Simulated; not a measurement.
Geometry optimisation of BC5⁻.

```yaml
crystal:
  periodic: [false, false, false]
  atoms:
    - {symbol: B, position_ang: [-0.464422, -0.939676, -0.007891]}
    - {symbol: C, position_ang: [1.102258, 0.013334, 0.021169]}
    - {symbol: C, position_ang: [-1.618623, 0.002219, -0.033074]}
    - {symbol: C, position_ang: [-0.658673, 0.883901, -0.017623]}
    - {symbol: C, position_ang: [0.984614, -1.284850, 0.024002]}
    - {symbol: C, position_ang: [0.654846, 1.325083, 0.013407]}
basis:
  gaussian: {orbitals: def2-SVPD}
total_charge: -1
hamiltonian: {xc: pbe, dispersion: d4}
scf: {lower_state_search: "off"}
output: {orbitals: {seedname: orbitals}}
relax: {f_tol: 0.02, max_steps: 100}
```

```sh
$ dft run in.yaml --threads 4 --pin off --events-out ev --progress --plain --max-ram 4787MiB
```

Output, abridged:

```
Functional definition: PBE
  name "PBE"
  cite "Perdew, Burke & Ernzerhof, Phys. Rev. Lett. 77, 3865 (1996) doi:10.1103/PhysRevLett.77.3865"
  parent pbe
  parameter kappa = 0.804
  parameter beta = 0.06672455060314922
  exchange = pbe_x(kappa = kappa, mu = beta*pi^2/3)
  correlation = pbe_c(beta = beta)
these checks for a lower state are left out or cut short: stability, starts, cluster_reference, orbital_swaps, neighbouring_geometries, increment
mean field -5843.21401985 eV, -214.7341545567 hartree, gradient 2.2e-6 eV, S^2 0.000000; 0 other end points of the search recorded, 0 dependent functions left out
the calculation of the forces begins
relax step   1: F+E_penalty+E_count = -5843.41447556 eV  Δ(F+E_penalty+E_count) = +0.000e0 eV  max|allowed force component| = 2.323e0 eV/Å  Δτ_max = 0.0000 Å  (22 SCF iters, accepted)
these checks for a lower state are left out or cut short: stability, starts, cluster_reference, orbital_swaps, neighbouring_geometries, increment
mean field -5843.29347295 eV, -214.7370744044 hartree, gradient 2.0e-6 eV, S^2 0.000000; 0 other end points of the search recorded, 0 dependent functions left out
the calculation of the forces begins
relax step   2: F+E_penalty+E_count = -5843.49206753 eV  Δ(F+E_penalty+E_count) = -7.759e-2 eV  max|allowed force component| = 8.283e-1 eV/Å  Δτ_max = 0.0192 Å  (23 SCF iters, accepted)
these checks for a lower state are left out or cut short: stability, starts, cluster_reference, orbital_swaps, neighbouring_geometries, increment
mean field -5843.31496623 eV, -214.7378642677 hartree, gradient 2.3e-6 eV, S^2 0.000000; 0 other end points of the search recorded, 0 dependent functions left out
the calculation of the forces begins
relax step   3: F+E_penalty+E_count = -5843.51223797 eV  Δ(F+E_penalty+E_count) = -2.017e-2 eV  max|allowed force component| = 2.362e-1 eV/Å  Δτ_max = 0.0181 Å  (23 SCF iters, accepted)
these checks for a lower state are left out or cut short: stability, starts, cluster_reference, orbital_swaps, neighbouring_geometries, increment
mean field -5843.31698669 eV, -214.7379385184 hartree, gradient 2.2e-6 eV, S^2 0.000000; 0 other end points of the search recorded, 0 dependent functions left out
the calculation of the forces begins
relax step   4: F+E_penalty+E_count = -5843.51448067 eV  Δ(F+E_penalty+E_count) = -2.243e-3 eV  max|allowed force component| = 1.266e-1 eV/Å  Δτ_max = 0.0099 Å  (23 SCF iters, accepted)
these checks for a lower state are left out or cut short: stability, starts, cluster_reference, orbital_swaps, neighbouring_geometries, increment
mean field -5843.31662640 eV, -214.7379252778 hartree, gradient 1.9e-6 eV, S^2 0.000000; 0 other end points of the search recorded, 0 dependent functions left out
the calculation of the forces begins
relax step   5: F+E_penalty+E_count = -5843.51516919 eV  Δ(F+E_penalty+E_count) = -6.885e-4 eV  max|allowed force component| = 6.326e-2 eV/Å  Δτ_max = 0.0093 Å  (23 SCF iters, accepted)
these checks for a lower state are left out or cut short: stability, starts, cluster_reference, orbital_swaps, neighbouring_geometries, increment
mean field -5843.31756159 eV, -214.7379596455 hartree, gradient 1.3e-6 eV, S^2 0.000000; 0 other end points of the search recorded, 0 dependent functions left out
the calculation of the forces begins
relax step   6: F+E_penalty+E_count = -5843.51528472 eV  Δ(F+E_penalty+E_count) = -1.155e-4 eV  max|allowed force component| = 4.334e-2 eV/Å  Δτ_max = 0.0042 Å  (23 SCF iters, accepted)
these checks for a lower state are left out or cut short: stability, starts, cluster_reference, orbital_swaps, neighbouring_geometries, increment
mean field -5843.31741852 eV, -214.7379543879 hartree, gradient 1.3e-6 eV, S^2 0.000000; 0 other end points of the search recorded, 0 dependent functions left out
the calculation of the forces begins
relax step   7: F+E_penalty+E_count = -5843.51538618 eV  Δ(F+E_penalty+E_count) = -1.015e-4 eV  max|allowed force component| = 9.442e-4 eV/Å  Δτ_max = 0.0015 Å  (24 SCF iters, accepted)
Total energy: -5843.51542659 eV, -214.7452310500 hartree
Atom 0 at    -0.485527    -0.982388    -0.008233 Å, force    -0.000014    -0.000173    -0.000268 eV/Å
Atom 1 at     1.081259     0.045060     0.022572 Å, force     0.000530    -0.000455     0.000366 eV/Å
Atom 2 at    -1.587208    -0.019944    -0.033278 Å, force    -0.000444    -0.000025    -0.000024 eV/Å
Atom 3 at    -0.620814     0.886595    -0.014805 Å, force    -0.000544     0.000057     0.000370 eV/Å
Atom 4 at     0.948006    -1.273392     0.022389 Å, force     0.000117    -0.000348     0.000007 eV/Å
Atom 5 at     0.664284     1.344079     0.011346 Å, force     0.000356     0.000944    -0.000450 eV/Å
Dipole moment:     0.003236     0.006558     0.000048 e Å
Checks for a lower state left out: stability, starts, cluster_reference, orbital_swaps, neighbouring_geometries, increment
```

Hardware: 4 threads of Intel Xeon Platinum 8488C on a shared host. Wall time 3 s.

The structure comes from a short search, and lower isomers may exist.
